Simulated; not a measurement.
Bk, 97 electrons, occupied as [Rn] 5f9 7s2 (the NIST ground configuration). Method: scalar-relativistic Kohn-Sham, LDA (Slater exchange, Perdew-Wang correlation), spin-polarised, spherical densities, finite nucleus; open shells are filled with parallel spins first (spin-orbit coupling, left out, can overturn this in heavy ions); Fermi nuclear charge, rms radius 5.82 fm (estimated from 0.836 A^(1/3) + 0.57 fm); hard spherical wall at 8 bohr; computed with a radial shooting solver on a logarithmic mesh with Libxc functionals.

Radial electron density D(r) = 4 pi r^2 rho(r):

```
   r/bohr * D(r) (the largest magnitude, 190, reaches the edge; | marks zero)
0.0008148 |      *
 0.001113 |         *
 0.001509 |             *
 0.002045 |                  *
 0.002793 |                        *
 0.003786 |                               *
  0.00513 |                                     *
 0.006953 |                                        *
 0.009499 |                                       *
  0.01287 |                                    *
  0.01745 |                                   *
  0.02384 |                                          *
   0.0323 |                                                    *
  0.04378 |                                                      *
  0.05933 |                                             *
  0.08106 |                                              *
   0.1099 |                                                     *
   0.1489 |                                          *
   0.2034 |                                  *
   0.2757 |                                       *
   0.3736 |                         *
   0.5063 |             *
   0.6917 |            *
   0.9375 |       *
    1.271 |    *
    1.736 | *
    2.352 |*
    3.188 *
    4.321 *
    5.903 *
```

D(r) has 4 maxima, at r = 0.00772, 0.0391, 0.111, 0.269 bohr, and minima at 0.0159, 0.0691, 0.192 bohr, inside which lie 1.82, 10.75, 30.15 electrons.

Run time: the calculation behind this took 0.26 s of wall time on one thread (processor not recorded).
